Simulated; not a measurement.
Ho+, 66 electrons, occupied as [Xe] 4f11 5d0.5 6s0.5 (fractional occupations, a model configuration). All-electron calculation, scalar-relativistic Kohn-Sham, SCAN, spin-polarised, spherical densities, finite nucleus; open shells are filled with parallel spins first (spin-orbit coupling, left out, can overturn this in heavy ions); meta-GGA in the generalised Kohn-Sham scheme; Fermi nuclear charge, rms radius 5.2022 fm. Program: a radial shooting solver on a logarithmic mesh with Libxc functionals.

Normalised radial functions P(r) = r R(r), r in bohr:

r	5p down
0.001387	0.0019
0.001895	0.0032
0.002568	0.0053
0.003508	0.0090
0.004755	0.0150
0.006496	0.0249
0.008804	0.0403
0.01203	0.0642
0.0163	0.0974
0.02227	0.1409
0.03018	0.1856
0.04123	0.2146
0.05588	0.1943
0.07634	0.0888
0.1035	-0.0952
0.1413	-0.2760
0.1916	-0.2785
0.2617	-0.0010
0.3547	0.3657
0.4845	0.4311
0.6567	0.0146
0.8971	-0.6006
1.216	-0.9179
1.661	-0.8134
2.251	-0.4800
3.075	-0.1821
4.168	-0.0433
5.694	-0.0051
7.717	-0.0003
10.54	0.0000

5p down: eigenvalue -31.621 eV, 3 radial nodes at r = 0.0894, 0.262, 0.662 bohr, <r> = 1.52 bohr, 90 % of the charge inside 2.25 bohr.

Empty levels of this run are not shown, since the potential may be unsettled where no density lies.

Time and hardware: the run behind this took 0.28 s on one thread (processor not recorded).
